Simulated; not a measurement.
The structure below was handed to an optimiser as a first guess. Boric acid, multiplicity 3.

```xyz
7

O     -1.2150    -0.9553    -0.0415
B     -0.0817    -0.2207    -0.0675
O     -0.1939     1.1408     0.1285
O      1.0781    -0.9066    -0.1031
H     -2.0395    -0.3816    -0.0052
H      0.6135     1.6677     0.1793
H      1.8386    -0.3443    -0.0903
```
Charge 0, spin multiplicity 3.

What does the optimisation end at, by B3LYP (VWN5)/def2-TZVP, unrestricted?

After 49 energy evaluations the energy has fallen by 250.3 kJ/mol and it ends as a complex of BH2O3 + H (closest contact H6···H7 2.2 Å). Against the intended bonding: No longer counted as bonds: O3–H6 (0.97 → 3.94 Å). The end point (Cs): minimum of the loosely bound pieces.

Final geometry:
```xyz
7

O     -1.3349    -1.3541    -0.0656
B     -0.4801    -0.2890    -0.0747
O     -0.9024     0.9361    -0.5135
O      0.8014    -0.4666     0.3607
H     -2.2226    -1.1640    -0.3849
H      2.7831     2.0161     0.3472
H      1.3557     0.3215     0.3311
```

At this level the state lies 484.3 kJ/mol above the end found at multiplicity 1. At the end point <S²> = 2.00. Which piece holds the spin is not read from the run. Distances between the pieces and their soft modes are only loosely converged. Bonds are judged by distance (1.2 times the sum of covalent radii, 1.32 for bridging hydrogen, 1.5 where pieces are held stiffly; atoms across a flat four-ring of two O, N, S or halogen bridges, and doubly bridged s-block atoms, are not joined).
